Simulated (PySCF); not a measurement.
C2H2F6Si2, SMILES F[Si](F)(F)/C=C\[Si](F)(F)F (GFN2-xTB optimised geometry):

```
12

F      0.530    -2.373     0.291
Si     0.427    -2.266    -1.284
F      0.305    -3.762    -1.795
F      1.855    -1.782    -1.766
C     -0.994    -1.236    -1.918
C     -1.377    -0.054    -1.431
Si    -0.583     0.843     0.000
F      0.998     0.843     0.000
F     -0.998     2.373     0.000
F     -1.003     0.303     1.428
H     -1.546    -1.649    -2.756
H     -2.222     0.443    -1.895
```

Method: PBE/def2-TZVP in PySCF 2.14.0.

Question: What are the frontier orbital energies and the dipole moment?

Answer: HOMO-2 -10.07 eV, HOMO-1 -8.72 eV, HOMO -8.55 eV, LUMO -3.48 eV, LUMO+1 -1.09 eV; dipole moment 3.56 D.

On the same geometry PySCF with PBE0/def2-TZVP gives HOMO-2 -12.03 eV, HOMO-1 -10.24 eV, HOMO -9.79 eV, LUMO -2.59 eV, LUMO+1 -0.19 eV; dipole moment 3.78 D.

Meta-Löwdin charges at PBE/def2-TZVP: F1 -0.46, Si2 1.58, F3 -0.47, F4 -0.46, C5 -0.35, C6 -0.35, Si7 1.58, F8 -0.46, F9 -0.47, F10 -0.46, H11 0.15, H12 0.15.
